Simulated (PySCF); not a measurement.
Species: C5H7N2O (doublet state).
Structure used (GFN2-xTB), in Å, numbered top down from 1:
```xyz
15
C5H7N2O angstrom
C     -2.0301   -0.5584   -0.4492
C     -1.2995   -0.1375    0.7543
C     -1.3578    1.2859    0.9690
N     -1.3810    2.4222    1.1011
C      0.1965   -0.5688    0.5284
O      0.6235   -1.5918    1.0015
N      0.8686    0.2600   -0.2833
C      2.2467    0.0343   -0.6517
H     -1.9726    0.0259   -1.3474
H     -2.4811   -1.5288   -0.4884
H     -1.6459   -0.6667    1.6471
H      0.4437    1.1264   -0.5778
H      2.3510    0.0409   -1.7374
H      2.8921    0.8034   -0.2234
H      2.5415   -0.9392   -0.2646
```

The hyperfine couplings belong to this conformer and change with its torsions.

As a line formula: `[CH2][C@H](C#N)C(=O)NC` [radical].

Method: UKS B3LYP, pcH-1 on C H N O, non-relativistic, mean-field spin-orbit, GIAO (PySCF). The structure is a single GFN2-xTB conformer in the gas phase; no vibrational or solvent corrections. Couplings are sensitive to structure, and on GFN2-xTB geometries they can be far from those on DFT ones. No stability test was run, so a lower SCF solution isn't excluded.

Q: Break the g tensor into its mass correction, gauge correction and orbital-Zeeman/spin–orbit terms.

A: 
| Δg (ppm) | 1 | 2 | 3 |
| --- | --- | --- | --- |
| relativistic mass correction | -154 | -154 | -154 |
| gauge correction | 11 | 23 | 40 |
| orbital Zeeman/spin–orbit | -13 | 826 | 821 |
| total | -157 | 695 | 707 |

So g = 2.00216, 2.00301, 2.00303 and g_iso = 2.00273; the tensor is close to axial: the two nearest values differ by 1 % of g3 − g1. 

Q: What are the electron Larmor frequencies g μB B/h along the three axes at 350 mT?

A: 9.8080, 9.8121, 9.8122 GHz for g1, g2 and g3, a range of 4.2 MHz.

Q: At 9.309 GHz, how far is the centre of the isotropic spectrum from where a free electron (g = 2.002319) resonates?

A: B = hν/(g μB) with μB/h = 13.99624 MHz/mT gives 332.17 mT for the free electron and 332.10 mT at g_iso, 0.07 mT lower.

Q: Average each term over the three axes. Which is largest in size?

A: The orbital-Zeeman/spin–orbit term 544, the mass correction -154 and the gauge correction 25 ppm, for a total of 415 ppm. The orbital-Zeeman/spin–orbit term is the largest in size. The mass correction is the same along every axis, so the anisotropy comes from the other two: their spans along these axes are 29 (gauge) and 839 ppm (orbital Zeeman/spin–orbit).

Q: In a frozen sample, at which fields do the three g values resonate at 9.5, 34, 94 and 263 GHz (hyperfine left aside), and which band first spreads them over more than twice a line width of 1.0 mT?

A: 
```csv
band,GHz,B(g3) mT,B(g2) mT,B(g1) mT,spread mT
X,9.5,338.86,338.87,339.01,0.15
Q,34.0,1212.78,1212.78,1213.30,0.52
W,94.0,3352.97,3352.99,3354.42,1.45
J,263.0,9381.18,9381.24,9385.23,4.04
```

The spread grows in proportion to the frequency. J band is the first where it exceeds 2.0 mT.

The Mulliken spin populations are largest on C1 (+1.05) and C2 (-0.07). No atom but C1 exceeds +0.15. The positive populations add up to 1.17 and the negative ones to -0.17, together 2S = 1. The angles at C1 add up to 359.2°, so it is planar; its axial dipolar tensor and the negative couplings of its protons fit spin in a p orbital normal to that plane.

The HOMO–LUMO gaps are 6.40 eV among the α and 5.00 eV among the β orbitals.

Time: 68 s of wall time (grids of density and orbitals included); peak memory 0.97 GiB. Hardware: an Arm Neoverse V2 with one thread, shared host.
